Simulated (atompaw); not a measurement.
# protactinium: PAW (atompaw) pseudisation with LDA (PW92), scalar-relativistic reference atom.

```
Element                 : Pa
Generator               : atompaw 4.2.0.5
Type                    : PAW
Functional              : LDA (PW92)
Relativity              : scalar-relativistic
Frozen core             : [Xe] 4f14 5d10
Valence charge          : 13
Reference configuration : 5f2 6s2 6p6 6d1 7s2 7p0
Partial waves           : 6s (bound): rc 2.65 bohr; 7s (bound): rc 3.00 bohr; 6p (bound): rc 2.75 bohr; 7p (bound, empty): rc 2.65 bohr; 6d (bound): rc 3.00 bohr; 6d channel at 0.85 Ry: rc 3.00 bohr; 5f (bound): rc 3.00 bohr; 5f channel at 2.4 Ry: rc 1.95 bohr
Local potential         : ultrasoft scheme with l = 4 at 0 Ry, radius 2.75 bohr
Core correction         : smooth core density matched at 2.35 bohr
Augmentation charge     : besselshape compensation charge, radius 2.70 bohr; PAW radius 3.00 bohr; waves and projectors: custom polynom gramschmidtortho
```

(1) Estimate the cutoffs (Ry, on a coarse ladder) from which the occupation-weighted sum of valence levels, in a spherical-Bessel basis at the reference potential, stays within 10 and 1 mRy of its value at 400 Ry.

(2) Does the potential have ghost states?

(3) Is the overlap operator S = 1 + Σ q|β⟩⟨β| positive definite (Bessel basis up to 400 Ry)?

(4) Which valence shell sets the plane-wave cutoff?

Results:

(1) 15 Ry and 21 Ry.

(2) No extra level below or beside the all-electron valence levels (s, p, d, f tested).

(3) Yes: its lowest eigenvalue is 0.68 (s channel).

(4) 5f: its level needs 18 Ry to come within 1 mRy, against 10 Ry for 6p.

The atompaw run behind this took 21 s of wall time on one thread (processor not recorded).
